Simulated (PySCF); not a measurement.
**Am³⁺ (americium, charge +3) across methods**

[Rn] 5f6, high-spin 7F determinant. All numbers are calculated (PySCF 2.14, scalar relativity by spin-free X2C-1e, in cc-pVDZ-X2C (9s8p6d4f1g, 100 functions)).

| method | E (hartree) | mean ε 6p α (eV) | mean ε 6p β (eV) | mean ε 5f α (eV) | Σ⟨r²⟩ (bohr²) | ⟨S²⟩ |
| --- | --- | --- | --- | --- | --- | --- |
| PBE | -30392.60 | -49.926 | -47.392 | -30.724 | 50.64 | 12.002 |
| LDA | -30375.02 | -50.144 | -47.785 | -30.836 | 50.65 | 12.002 |
| r2SCAN | -30391.69 | -50.651 | -47.905 | -31.008 | 50.54 | 12.004 |
| PBE0 | -30391.79 | -51.922 | -49.087 | -32.859 | 50.51 | 12.003 |
| UHF | -30383.51695 | -56.838 | -52.683 | -38.301 | 50.46 | 12.008 |

Spin-orbit coupling, absent here, splits the open shell strongly.
